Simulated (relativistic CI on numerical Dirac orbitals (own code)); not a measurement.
**Forbidden lines of Ra LXXXII**

Computed by Dirac-Coulomb-Breit CI, orbitals from a KLI potential per configuration, model QED, unscaled Slater integrals (own radial code, finite nucleus).

Configurations in the expansion (outside the closed core 1s2): 2s2 2p3, 2s 2p4, 2p5, 2s2 2p2 3s, 2p4 3s, 2s2 2p2 3p, 2p4 3p, 2s2 2p2 3d, 2p4 3d, 2s 2p3 3s, 2s 2p3 3p, 2s 2p3 3d, 2s2 2p2 4s, 2s2 2p2 4p, 2s2 2p2 4d, 2s2 2p2 4f. Levels of other configurations are missing.

```csv
λ vac (Å),Lower,Upper,Type,A (s⁻¹),log gf
0.6736,2s2 2p3 2P°_3/2 [1],2s2 2p2 4f 2F°_7/2 [87],E2,1.67e+13,-2.04
0.7062,2s2 2p3 2P°_3/2 [1],2s 2p3 3d 2F°_7/2 [78],E2,2.51e+13,-1.82
0.7148,2s2 2p3 2P°_3/2 [1],2s 2p3 3d 4D°_1/2 [72],E2,2.18e+13,-2.48
0.7153,2s2 2p3 2P°_3/2 [1],2s 2p3 3d 2F°_5/2 [71],E2,1.30e+13,-2.22
0.7155,2s2 2p3 2P°_3/2 [1],2s 2p3 3d 2D°_3/2 [70],E2,1.39e+13,-2.37
0.7199,2s2 2p3 2P°_3/2 [1],2s 2p3 3d 2F°_7/2 [66],E2,2.12e+13,-1.88
0.7203,2s2 2p3 2P°_3/2 [1],2s 2p3 3d 4D°_5/2 [64],E2,1.28e+13,-2.22
0.7398,2s2 2p3 4S°_3/2 [2],2s2 2p2 3p 4D°_7/2 [119],E2,3.33e+12,-2.66
0.7413,2s2 2p3 2P°_3/2 [1],2s2 2p2 3p 2D°_5/2 [42],E2,3.27e+12,-2.79
0.7430,2s2 2p3 2P°_3/2 [1],2s2 2p2 3p 2F°_7/2 [40],E2,4.14e+12,-2.56
0.7432,2s2 2p3 2P°_3/2 [1],2s2 2p2 3p 2D°_3/2 [39],E2,3.76e+12,-2.90
0.7437,2s2 2p3 2P°_3/2 [1],2s2 2p2 3p 4D°_5/2 [37],E2,9.01e+11,-3.35
0.9126,2s2 2p3 4S°_3/2 [2],2s2 2p2 3p 2P°_1/2 [43],E2,2.70e+12,-3.17
0.9141,2s2 2p3 2D°_5/2 [3],2s2 2p2 3p 2P°_1/2 [43],E2,5.45e+12,-2.86
0.9180,2s2 2p3 4S°_3/2 [2],2s2 2p2 3p 2P°_1/2 [38],E2,2.53e+12,-3.19
0.9183,2s2 2p3 4S°_3/2 [2],2s2 2p2 3p 4D°_5/2 [37],E2,2.52e+12,-2.72
0.9188,2s2 2p3 2D°_5/2 [3],2s2 2p2 3p 2F°_7/2 [40],E2,2.87e+12,-2.54
0.9191,2s2 2p3 2D°_5/2 [3],2s2 2p2 3p 2D°_3/2 [39],E2,2.09e+12,-2.98
0.9191,2s2 2p3 2P°_3/2 [1],2s2 2p2 3p 2P°_3/2 [18],E2,4.05e+12,-2.69
0.9206,2s 2p4 2P_3/2 [7],2s 2p3 3p 4P_1/2 [69],E2,5.03e+12,-2.89
0.9211,2s2 2p3 2P°_1/2 [4],2s2 2p2 3p 2D°_5/2 [42],E2,1.62e+12,-2.91
0.9217,2s2 2p3 2P°_1/2 [4],2s2 2p2 3p 4S°_3/2 [41],E2,1.54e+12,-3.11
0.9798,2s2 2p3 2P°_3/2 [8],2s2 2p2 3p 2P°_1/2 [93],E2,4.08e+12,-2.93
0.9826,2s2 2p3 2D°_5/2 [3],2s2 2p2 3p 2P°_3/2 [28],E2,4.35e+12,-2.60
0.9857,2s2 2p3 4S°_3/2 [2],2s2 2p2 3p 2F°_5/2 [27],E2,1.10e+12,-3.02
0.9861,2s2 2p3 2P°_3/2 [8],2s2 2p2 3p 2D°_5/2 [92],E2,5.47e+12,-2.32
0.9866,2s2 2p3 4S°_3/2 [2],2s2 2p2 3p 4D°_3/2 [26],E2,4.65e+12,-2.57
0.9874,2s2 2p3 2D°_5/2 [3],2s2 2p2 3p 2F°_5/2 [27],E2,4.43e+12,-2.41
0.9889,2s2 2p3 2P°_3/2 [1],2s2 2p2 3p 2P°_1/2 [17],E2,7.85e+12,-2.64
0.9931,2s2 2p3 2P°_1/2 [4],2s2 2p2 3p 2F°_5/2 [27],E2,1.53e+12,-2.87
```

Terms are leading LS components. Brackets give the number of a level in order of energy, since labels repeat. The list gives strong lines, with weight on those to low levels, among the lowest 200 of 359 levels, so that lines to higher ones, which can be the strongest, are missing. Levels whose partners in the same complex of configurations lie outside the list can be far off, and so can their lines. Rates are taken at the computed energies, electric ones in the length gauge.

At this charge energies of transitions that change n are usually good to better than 1 %, and those within a shell (Δn = 0) to a few per cent.

LS names give the leading component of a level, which can be under half, so a name can repeat, a term be missing and a line seem to break the LS rules.

Run time: the run behind this needed 0.7 s (wall time) on one thread (processor not recorded).
